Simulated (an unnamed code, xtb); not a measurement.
**Relative energy of two isomers of C5H9ClSi**

We compare X, `Cl[Si@@H]1CC=CCC1`, a singlet, with Y, `C[C@@H]1C=C(Cl)C[SiH2]1`, a singlet. Both are isolated molecules in the gas phase, relaxed with B3LYP-D3(BJ)/def2-SVP; the shapes shown needn't be the lowest conformers.

X (Å):

```yaml
atoms:
  - { symbol: C, position_ang: [-2.7489, 0.3030, -2.5824] }
  - { symbol: C, position_ang: [-2.4651, -0.7960, -1.5821] }
  - { symbol: C, position_ang: [-1.7363, -0.7128, -0.4580] }
  - { symbol: C, position_ang: [-1.0140, 0.4905, 0.1033] }
  - { symbol: C, position_ang: [-0.6577, 1.5862, -0.9187] }
  - { symbol: Cl, position_ang: [-3.6208, 2.8480, -0.7687] }
  - { symbol: Si, position_ang: [-2.1490, 1.9799, -1.9804] }
  - { symbol: H, position_ang: [-1.8728, 2.9323, -3.0892] }
  - { symbol: H, position_ang: [-2.2643, 0.0715, -3.5509] }
  - { symbol: H, position_ang: [-3.8298, 0.3429, -2.8035] }
  - { symbol: H, position_ang: [-2.9211, -1.7672, -1.8102] }
  - { symbol: H, position_ang: [-1.6653, -1.6182, 0.1555] }
  - { symbol: H, position_ang: [-0.0998, 0.1457, 0.6163] }
  - { symbol: H, position_ang: [-1.6428, 0.9313, 0.9002] }
  - { symbol: H, position_ang: [-0.2572, 2.4795, -0.4145] }
  - { symbol: H, position_ang: [0.1300, 1.2205, -1.6032] }
```

Y (Å):

| atom | x (Å) | y (Å) | z (Å) |
| --- | --- | --- | --- |
| C | -3.0431 | 1.1848 | -2.4770 |
| C | -2.9099 | 0.3840 | -1.1710 |
| C | -3.0153 | 1.2548 | 0.0645 |
| C | -2.0314 | 1.2103 | 0.9771 |
| C | -0.8457 | 0.2984 | 0.7982 |
| Cl | -2.0731 | 2.1939 | 2.4287 |
| Si | -1.2182 | -0.4818 | -0.9046 |
| H | -2.9936 | 0.5254 | -3.3583 |
| H | -4.0038 | 1.7256 | -2.5185 |
| H | -2.2385 | 1.9318 | -2.5713 |
| H | -3.7175 | -0.3719 | -1.1465 |
| H | -3.8765 | 1.9173 | 0.1984 |
| H | -0.7970 | -0.4445 | 1.6126 |
| H | 0.0992 | 0.8658 | 0.8350 |
| H | -0.2210 | -0.0919 | -1.9439 |
| H | -1.3055 | -1.9699 | -0.8574 |

Q: Which of the two would you expect CCSD(T)/def2-SVP + ΔMP2/def2-TZVPP electronic energies to favour?

A: Structure X; the calculation gives E(Y) − E(X) = +38.6 kcal/mol.

The same difference at several levels:

```
                             level               geometry  E(Y) − E(X) (kcal/mol)  departure from the last row (kcal/mol)  job, with rough time for the two
                          GFN2-xTB               GFN2-xTB                     +22.2                                   −16.5                      optimisation
                         HF/STO-3G               GFN2-xTB                     +38.0                                    −0.6               single point, 0.4 s
                r2SCAN-D4/def2-SVP               GFN2-xTB                     +38.2                                    −0.4               single point, 4.5 s
             B3LYP-D3(BJ)/def2-SVP  B3LYP-D3(BJ)/def2-SVP                     +39.0                                    +0.3                optimisation, 63 s
                       HF/def2-SVP  B3LYP-D3(BJ)/def2-SVP                     +43.0                                    +4.4           part of the CCSD(T) run
                      MP2/def2-SVP  B3LYP-D3(BJ)/def2-SVP                     +37.7                                    −1.0           part of the CCSD(T) run
                  CCSD(T)/def2-SVP  B3LYP-D3(BJ)/def2-SVP                     +37.3                                    −1.4                      single point
CCSD(T)/def2-SVP + ΔMP2/def2-TZVPP  B3LYP-D3(BJ)/def2-SVP                     +38.6                                                        single point, 80 s
```

As drawn, Y has 1 C–Cl, 1 Si–H in place of 1 Cl–Si, 1 C–H. Structure X has a 6-membered ring, Y a 5-membered ring.

The levels shown agree on the order. The largest departure from CCSD(T)/def2-SVP + ΔMP2/def2-TZVPP is that of GFN2-xTB, 16.5 kcal/mol. The last row adds to CCSD(T) the change of the MP2 difference between the two basis sets, here +1.4 kcal/mol.

With thermal terms from frequencies at re-optimised GFN2-xTB minima (ideal gas, soft modes damped towards free rotors, one conformer each, 298.15 K, 1 atm): the zero-point term adds −2.5 kcal/mol; ΔH is +36.4 and ΔG +35.9 kcal/mol.

The correlated steps freeze 15 core orbitals. Run with the unnamed code, xtb 6.7.1; the last row on 4 threads of Arm Neoverse V2 on a shared host.
